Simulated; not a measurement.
Saddle point of C₂H₈AlNO, closed shell (C₂H₈AlNO ([CH3][CH2][Al]([NH2])[OH]) → AlNH₂O ([NH][Al][OH]) + C₂H₆ (CC); bonds formed: C2–H5; bonds broken: Al1–C2, N4–H5), PBE0-D4/def2-TZVP structure:

Al1  (-1.099, -0.852, 0.148)
C2  (0.209, 0.852, 0.307)
C3  (1.617, 0.568, -0.202)
N4  (-1.750, -0.207, -1.263)
H5  (-0.681, 0.645, -0.630)
O6  (-0.779, -1.896, 1.437)
H7  (-0.015, 1.922, 0.306)
H8  (0.120, 0.591, 1.377)
H9  (1.688, 0.793, -1.268)
H10  (1.891, -0.483, -0.076)
H11  (2.371, 1.163, 0.318)
H12  (-2.412, -0.333, -2.009)
H13  (-1.160, -2.765, 1.554)
(Å)

Energies are electronic, without zero-point energy. Barriers and step energies count from the start structure reached by relaxing down the imaginary mode; all methods use the PBE0-D4 structures, on which another method's saddle can fall below an end. Computed with an electronic-structure code (basis: def2-TZVPP, with def2-QZVPP for the basis limit); correlated methods freeze the cores. B3LYP uses VWN-RPA correlation. Extrapolation: Hartree–Fock as exp(−7.88 √X), correlation as X^−2.97.

```json
{"method": "SPW92", "barrier (eV)": "2.685", "step energy (eV)": "2.594"}
{"method": "PBE-D4", "barrier (eV)": "2.869", "step energy (eV)": "2.517"}
{"method": "BLYP-D4", "barrier (eV)": "?", "step energy (eV)": "2.457"}
{"method": "r2SCAN-D4", "barrier (eV)": "3.038", "step energy (eV)": "2.653"}
{"method": "B97M-V", "barrier (eV)": "3.220", "step energy (eV)": "2.704"}
{"method": "PBE0-D4", "barrier (eV)": "?", "step energy (eV)": "2.770"}
{"method": "B3LYP-D4", "barrier (eV)": "3.201", "step energy (eV)": "2.680"}
{"method": "r2SCAN0-D4", "barrier (eV)": "3.231", "step energy (eV)": "2.835"}
{"method": "BHLYP-D4", "barrier (eV)": "?", "step energy (eV)": "2.938"}
{"method": "CAM-B3LYP-D4", "barrier (eV)": "3.308", "step energy (eV)": "2.827"}
{"method": "wB97X-V", "barrier (eV)": "3.332", "step energy (eV)": "2.860"}
{"method": "wB97M-V", "barrier (eV)": "3.269", "step energy (eV)": "2.782"}
{"method": "B2PLYP", "barrier (eV)": "3.203", "step energy (eV)": "2.667"}
{"method": "PBE-QIDH", "barrier (eV)": "3.255", "step energy (eV)": "2.834"}
{"method": "RPA on PBE", "barrier (eV)": "3.210", "step energy (eV)": "2.595"}
{"method": "HF", "barrier (eV)": "4.001", "step energy (eV)": "3.180"}
{"method": "MP2", "barrier (eV)": "3.144", "step energy (eV)": "2.652"}
{"method": "CCSD", "barrier (eV)": "3.406", "step energy (eV)": "2.813"}
{"method": "CCSD(T)", "barrier (eV)": "3.253", "step energy (eV)": "2.696"}
```

**Question.** Fill in the withheld barriers. (An estimate is asked for; the value comes from the calculation.)

**Answer.** By the calculation: BHLYP-D4 3.507; PBE0-D4 3.138; BLYP-D4 2.990 eV. Each is the energy of the saddle less that of the start structure, by the same method.

For comparison, the barrier by CCSD(T) at an estimated basis limit (MP2 extrapolated from triple and quadruple zeta, plus CCSD(T) − MP2 in triple zeta) is 3.227 eV.

The T1 diagnostic stays at or below 0.018.

Labels in which every atom is bracketed show which atoms are joined, not bond orders.

For scale, one of the runs: CCSD(T)/def2-TZVPP, 278 basis functions, launched by `dft run in.yaml --threads 8 --pin off --events-out ev --progress --plain --max-ram 19148MiB`. The run took 120 s on 8 CPU threads of a Oxide Virtual Turin-like (shared host), with 7.9 GiB of host memory at its peak.
